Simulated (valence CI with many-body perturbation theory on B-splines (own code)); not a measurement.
## Mc¹⁰⁰⁺: E2, M1 decay

Level of theory: relativistic CI+MBPT: five valence electrons over a frozen Dirac-Fock core [Ne], a basis of 11 s, 11 p, 10 d, 8 f, 5 g, 2 h functions for each j, with the one-electron correlation potential Σ1, the two-electron term Σ2, the three-electron term Σ3, Breit, model QED; selected CI, second order for the rest, scaled by the run's own slope (own B-spline code, finite nucleus).

No measured spectrum was set against this ion. As an estimate, large intervals hold to a few tenths of a per cent, small ones and those within an open d or f shell to about a per cent. Among the levels kept, up to 4000 cm⁻¹ of a level comes from second order outside the variational space, and about a tenth of that is noise between levels of different J, which matters for small intervals. The start configuration was taken from a lighter ion of the sequence.

Lines 1 to 50 of 78 in falling wavelength, among levels below 636.74 Ry, chosen from the decays that carry over 1 % of a level's rate. Wavelengths and rates use the calculated energies. Electric multipoles are in the length gauge, E1 and E2 with the static RPA response of the core. S is in atomic units (e²a₀⁴ for E2 and M2, e²a₀⁶ for E3), for M1 in squared Bohr magnetons. Weak lines are less certain than strong ones. Lines between different terms over intervals too small for the method are left out, as are lines whose strength nearly cancels. The highest levels of a list are the least certain.

Levels are named by their leading jj configuration (3d3/2^4 stands for four electrons in 3d with j = 3/2), which in mixed levels can hold well under half, so a name can repeat and another be missing. Letters in brackets count levels of one name in rising energy.

```csv
λ vac (Å),Upper,Lower,Type,A (s⁻¹),S (a.u.)
21.07,(3s 3p1/2^2 3p3/2 3d5/2) J=9/2,(3s 3p1/2^2 3p3/2 3d3/2) J=7/2,M1,1.19e+09,4.12e+00
20.13,(3s^2 3p1/2 3p3/2 3d5/2) J=9/2,(3s^2 3p1/2 3p3/2 3d3/2) J=7/2,M1,1.29e+09,3.90e+00
3.667,(3s 3p1/2 3p3/2 3d3/2 3d5/2) J=5/2,(3s 3p1/2^2 3d3/2 3d5/2) J=3/2 [a],M1,1.36e+11,1.49e+00
3.620,(3s^2 3p1/2 3p3/2 3d5/2) J=7/2 [a],(3s^2 3p1/2^2 3d5/2) J=5/2,M1,1.82e+11,2.56e+00
3.620,(3s^2 3p1/2 3p3/2 3d5/2) J=7/2 [a],(3s^2 3p1/2^2 3d5/2) J=5/2,E2,4.35e+09,1.93e-05
3.617,(3s^2 3p3/2^2 3d5/2) J=7/2,(3s^2 3p1/2 3p3/2 3d5/2) J=7/2 [b],M1,2.69e+10,3.78e-01
3.616,(3s^2 3p3/2^2 3d5/2) J=9/2,(3s^2 3p1/2 3p3/2 3d5/2) J=7/2 [b],M1,9.06e+10,1.59e+00
3.616,(3s^2 3p3/2^2 3d5/2) J=9/2,(3s^2 3p1/2 3p3/2 3d5/2) J=7/2 [b],E2,9.47e+09,5.23e-05
3.614,(3s^2 3p3/2^2 3d5/2) J=1/2,(3s^2 3p1/2 3p3/2 3d5/2) J=1/2,M1,3.48e+10,1.22e-01
3.607,(3s^2 3p3/2^2 3d5/2) J=9/2,(3s^2 3p1/2 3p3/2 3d5/2) J=5/2 [b],E2,1.55e+10,8.45e-05
3.601,(3s^2 3p1/2 3p3/2 3d5/2) J=9/2,(3s^2 3p1/2^2 3d5/2) J=5/2,E2,3.23e+10,1.75e-04
3.597,(3s^2 3p1/2 3p3/2 3d3/2) J=5/2 [a],(3s^2 3p1/2^2 3d3/2) J=3/2,M1,1.00e+11,1.04e+00
3.597,(3s^2 3p1/2 3p3/2 3d3/2) J=5/2 [a],(3s^2 3p1/2^2 3d3/2) J=3/2,E2,1.62e+10,5.22e-05
3.594,(3s^2 3p1/2 3p3/2 3d5/2) J=3/2 [a],(3s^2 3p1/2^2 3d5/2) J=5/2,M1,1.06e+11,7.33e-01
3.588,(3s^2 3p1/2 3p3/2 3d5/2) J=5/2 [a],(3s^2 3p1/2^2 3d5/2) J=5/2,M1,1.12e+11,1.15e+00
3.586,(3s^2 3p1/2 3p3/2 3d3/2) J=1/2 [a],(3s^2 3p1/2^2 3d3/2) J=3/2,M1,1.84e+11,6.30e-01
3.585,(3s^2 3p1/2 3p3/2^2) J=3/2,(3s^2 3p1/2^2 3p3/2) J=3/2,M1,3.12e+11,2.13e+00
3.585,(3s^2 3p1/2 3p3/2^2) J=3/2,(3s^2 3p1/2^2 3p3/2) J=3/2,E2,1.72e+10,3.63e-05
3.584,(3s^2 3p3/2^2 3d5/2) J=7/2,(3s^2 3p1/2 3p3/2 3d5/2) J=5/2 [a],M1,1.49e+11,2.04e+00
3.584,(3s^2 3p3/2^2 3d5/2) J=7/2,(3s^2 3p1/2 3p3/2 3d5/2) J=5/2 [a],E2,9.57e+09,4.04e-05
3.580,(3s^2 3p3/2^2 3d5/2) J=5/2 [a],(3s^2 3p1/2 3p3/2 3d5/2) J=1/2,E2,1.60e+10,5.05e-05
3.578,(3s^2 3p1/2 3p3/2 3d3/2) J=7/2,(3s^2 3p1/2^2 3d3/2) J=3/2,E2,3.60e+10,1.51e-04
3.577,(3s^2 3p3/2^2 3d5/2) J=7/2,(3s^2 3p1/2 3p3/2 3d5/2) J=3/2 [a],E2,2.26e+10,9.44e-05
3.577,(3s^2 3p3/2^2 3d5/2) J=5/2 [a],(3s^2 3p1/2 3p3/2 3d5/2) J=3/2 [b],M1,1.13e+11,1.16e+00
3.577,(3s^2 3p3/2^2 3d5/2) J=5/2 [a],(3s^2 3p1/2 3p3/2 3d5/2) J=3/2 [b],E2,1.60e+10,5.01e-05
3.575,(3s^2 3p3/2^3) J=3/2,(3s^2 3p1/2 3p3/2^2) J=1/2,M1,7.79e+10,5.28e-01
3.575,(3s^2 3p3/2^3) J=3/2,(3s^2 3p1/2 3p3/2^2) J=1/2,E2,2.14e+10,4.46e-05
3.571,(3s^2 3p3/2^2 3d5/2) J=7/2,(3s^2 3p1/2 3p3/2 3d5/2) J=9/2,M1,3.64e+10,4.92e-01
3.571,(3s^2 3p3/2^2 3d5/2) J=7/2,(3s^2 3p1/2 3p3/2 3d5/2) J=9/2,E2,2.84e+10,1.18e-04
3.570,(3s^2 3p3/2^2 3d5/2) J=9/2,(3s^2 3p1/2 3p3/2 3d5/2) J=9/2,M1,1.28e+11,2.16e+00
3.570,(3s^2 3p3/2^2 3d5/2) J=9/2,(3s^2 3p1/2 3p3/2 3d5/2) J=9/2,E2,3.18e+10,1.64e-04
3.568,(3s^2 3p1/2 3p3/2^2) J=5/2,(3s^2 3p1/2^2 3p3/2) J=3/2,E2,6.04e+10,1.87e-04
3.568,(3s^2 3p1/2 3p3/2^2) J=5/2,(3s^2 3p1/2^2 3p3/2) J=3/2,M1,5.20e+10,5.25e-01
3.563,(3s^2 3p1/2 3p3/2 3d5/2) J=5/2 [b],(3s^2 3p1/2^2 3d5/2) J=5/2,M1,9.54e+10,9.60e-01
3.560,(3s^2 3p3/2^2 3d5/2) J=1/2,(3s^2 3p1/2 3p3/2 3d5/2) J=5/2 [a],E2,7.05e+10,7.20e-05
3.554,(3s^2 3p3/2^2 3d5/2) J=1/2,(3s^2 3p1/2 3p3/2 3d5/2) J=3/2 [a],M1,2.80e+11,9.33e-01
3.552,(3s^2 3p3/2^2 3d5/2) J=7/2,(3s^2 3p1/2 3p3/2 3d5/2) J=7/2 [a],M1,9.99e+10,1.33e+00
3.552,(3s^2 3p3/2^2 3d5/2) J=7/2,(3s^2 3p1/2 3p3/2 3d5/2) J=7/2 [a],E2,1.12e+10,4.52e-05
3.551,(3s^2 3p3/2^2 3d5/2) J=9/2,(3s^2 3p1/2 3p3/2 3d5/2) J=7/2 [a],M1,9.63e+10,1.60e+00
3.551,(3s^2 3p3/2^2 3d5/2) J=9/2,(3s^2 3p1/2 3p3/2 3d5/2) J=7/2 [a],E2,2.65e+10,1.33e-04
3.545,(3s^2 3p3/2^3) J=3/2,(3s^2 3p1/2 3p3/2^2) J=5/2,E2,9.25e+10,1.85e-04
3.545,(3s^2 3p3/2^3) J=3/2,(3s^2 3p1/2 3p3/2^2) J=5/2,M1,8.00e+10,5.28e-01
3.538,(3s^2 3p1/2 3p3/2^2) J=1/2,(3s^2 3p1/2^2 3p3/2) J=3/2,M1,1.60e+11,5.26e-01
3.538,(3s^2 3p1/2 3p3/2^2) J=1/2,(3s^2 3p1/2^2 3p3/2) J=3/2,E2,4.44e+10,4.40e-05
3.538,(3s^2 3p1/2 3p3/2 3d5/2) J=3/2 [b],(3s^2 3p1/2^2 3d5/2) J=5/2,M1,1.03e+11,6.74e-01
3.536,(3s^2 3p3/2^2 3d5/2) J=3/2,(3s^2 3p1/2 3p3/2 3d5/2) J=5/2 [b],M1,1.41e+11,9.23e-01
3.529,(3s^2 3p3/2^3) J=3/2,(3s^2 3p1/2 3p3/2^2) J=3/2,M1,3.20e+11,2.08e+00
3.529,(3s^2 3p3/2^3) J=3/2,(3s^2 3p1/2 3p3/2^2) J=3/2,E2,1.77e+10,3.46e-05
3.529,(3s^2 3p3/2^2 3d5/2) J=5/2 [b],(3s^2 3p1/2 3p3/2 3d5/2) J=5/2 [b],M1,1.59e+11,1.56e+00
3.527,(3s^2 3p3/2^2 3d5/2) J=5/2 [a],(3s^2 3p1/2 3p3/2 3d5/2) J=5/2 [a],M1,2.02e+10,1.98e-01
```

Timing: the calculation behind this took 2.8 min of wall time on one thread of Arm Neoverse V1. The host was shared, so the time is rough.
